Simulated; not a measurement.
Reactions of `O[SiH](O)[SiH](F)F`.

Isolated molecules relaxed with PBE0-D4/def2-TZVP; ΔE leaves out vibrations. CCSD(T)/CBS adds triple-zeta CCSD(T) − MP2 to the extrapolated MP2 energy (def2 sets, frozen cores). This one scheme is used for every species. Functionals use def2-TZVPP. No spin–orbit coupling; open shells (•) take unrestricted orbitals. For Ge outer-core shells are correlated without core-valence functions, which leaves a few kJ/mol of doubt a bond. Scalar relativity is left out up to krypton. Each species was taken in one conformer, which may not be the lowest.

| reaction | ωB97X-V (eV) | PBE-D4 (eV) | PBE0-D4 (eV) | CCSD(T)/CBS(def2) (eV) |
| --- | --- | --- | --- | --- |
| `O[SiH](O)[SiH](F)F` + `S[SiH2]Cl` → `F[SiH](F)S[SiH2]Cl` + `O[SiH2]O` | -0.95 | -0.87 | -0.92 | -1.00 |
| `O[SiH](O)[SiH](F)F` → `O[SiH](O)F` + `F[SiH]` | 1.79 | 1.79 | 1.85 | 1.66 |
| `O[SiH](O)[SiH](F)F` + `CO[SiH2]S` → `CO[SiH2]S[SiH](F)F` + `O[SiH2]O` | -1.03 | -0.93 | -0.99 | -1.07 |
| `O[SiH](O)[SiH](F)F` → `O[Si]O` + `F[SiH2]F` | 1.17 | 1.11 | 1.23 | 1.05 |
| `O[SiH](O)[SiH](F)F` + `[NH2][GeH3]` → `F[SiH](F)[NH][GeH3]` + `O[SiH2]O` | -1.19 | -0.99 | -1.10 | -1.26 |
| `O[SiH](O)[SiH](F)F` + dimethylamine → `CN(C)[SiH](O)O` + `F[SiH2]F` | -1.00 | -0.83 | -0.91 | -1.07 |
| `O[SiH](O)[SiH](F)F` → `F[SiH]F`• + `O[SiH]O`• | 3.57 | 3.27 | 3.36 | 3.56 |
| `O[SiH](O)[SiH](F)F` + `[OH][GeH3]` → `F[SiH](F)[O][GeH3]` + `O[SiH2]O` | -1.75 | -1.49 | -1.62 | -1.82 |
| `O[SiH](O)[SiH](F)F` + `O[SiH2]F` → `O[SiH](O)O[SiH2]F` + `F[SiH2]F` | -1.65 | -1.39 | -1.53 | -1.73 |
| `O[SiH](O)[SiH](F)F` → `F[Si]F` + `O[SiH2]O` | 1.27 | 1.22 | 1.34 | 1.18 |

Largest T1 diagnostic: 0.015, for `F[SiH]`.

Wall times of runs on species here (3 to 15 atoms): PBE-D4/def2-TZVPP single point (21 runs), 0.4 to 7 s each on 2 to 4 threads, plus one NVIDIA H100 GPU for 2 of the runs; PBE0-D4/def2-TZVP vibrational analysis (17 runs), 3.7 s to 3.6 min each on 2 to 4 threads, plus one NVIDIA H100 GPU for one of the runs. They ran on various AMD EPYC, Arm Neoverse and Intel Xeon processors (where recorded). Some hosts and some GPUs were shared, so the times are rough. The program was a development build.
